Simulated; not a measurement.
Reactions of C2H6LiN (`[Li][N](C)C`).

Gas-phase electronic energies from the program, PBE0-D4/def2-TZVP geometries. CCSD(T)/CBS adds triple-zeta CCSD(T) − MP2 to the extrapolated MP2 energy (def2 sets, frozen cores). This one scheme is used for every species, atoms too. DFT in def2-TZVPP. B3LYP here is the variant with VWN-RPA as its local correlation; programs differ in this. No spin–orbit coupling; open shells (•) take unrestricted orbitals. Spin–orbit coupling would lower the free atoms: a little for C. def2 core potentials past Kr. Bonds to Br, I, Li are less sure, by a few kJ/mol each and by 10 to 20 or more in all where they break to atoms, as the def2 sets lack core-valence functions. Scalar relativity is left out up to krypton. Each species was taken in one conformer, which may not be the lowest.

```
                                                         reaction  CCSD(T)/def2-SVP (eV)  B3LYP-D4 (eV)  revPBE-D4 (eV)  PBE-D4 (eV)  CCSD(T)/CBS(def2) (eV)
                         `[Li][N](C)C` + HBr → `[Li][Br]` + `CNC`                  -2.11          -2.17           -2.03        -2.06                   -2.25
                         `[Li][N](C)C` + HCl → `[Li][Cl]` + `CNC`                  -1.91          -2.05           -1.92        -1.95                   -2.10
                           `[Li][N](C)C` → 2 C• + 6 H• + Li• + N•                  34.01          36.06           35.79        36.61                   35.89
                           `[Li][N](C)C` + HI → `[Li][I]` + `CNC`                  -2.15          -2.14           -2.02        -2.06                   -2.26
                                   `[Li][N](C)C` → Li• + `C[N]C`•                   2.33           2.39            2.31         2.39                    2.61
      `[Li][N](C)C` + `O=C/C=C\O` → `[Li-]1[O]C=CC=[O+]1` + `CNC`                  -2.66          -2.63           -2.44        -2.45                   -2.57
                       `[Li][N](C)C` + CH₃SH → `[Li][S]C` + `CNC`                  -0.77          -0.88           -0.83        -0.85                   -0.97
                         `[Li][N](C)C` + H₂S → `[Li][SH]` + `CNC`                  -0.98          -1.14           -1.07        -1.11                   -1.23
`[Li][N](C)C` + `FB(F)c1ccccc1` → `[Li][c]1ccccc1` + `CN(C)B(F)F`                  -0.36          -0.26           -0.21        -0.22                   -0.34
                                 `[Li][N](C)C` → `[LiH]` + `C=NC`                   1.67           1.65            1.68         1.75                    1.71
```

Largest T1 diagnostic: 0.018, for `O=C/C=C\O`.

Wall-clock times of runs on species here (2 to 14 atoms): CCSD(T)/def2-SVP single point (20 runs), 0.1 to 11 s each on 2 to 4 threads, plus one NVIDIA H100 GPU for one of the runs; PBE0-D4/def2-TZVPP single point (20 runs), 0.2 to 3.7 s each on 2 to 4 threads, plus one NVIDIA H100 GPU for one of the runs; CCSD(T)/def2-TZVPP single point (20 runs), 0.25 s to 5.6 min each on 2 to 4 threads, plus one NVIDIA H100 GPU for 2 of the runs; PBE0-D4/def2-TZVP vibrational analysis (20 runs), 1.3 s to 3.9 min each on 2 to 4 threads, plus one NVIDIA H100 GPU for one of the runs. They ran on various AMD EPYC, Arm Neoverse and Intel Xeon processors (where recorded). Some hosts and some GPUs were shared, so the times are rough. The program was a development build.
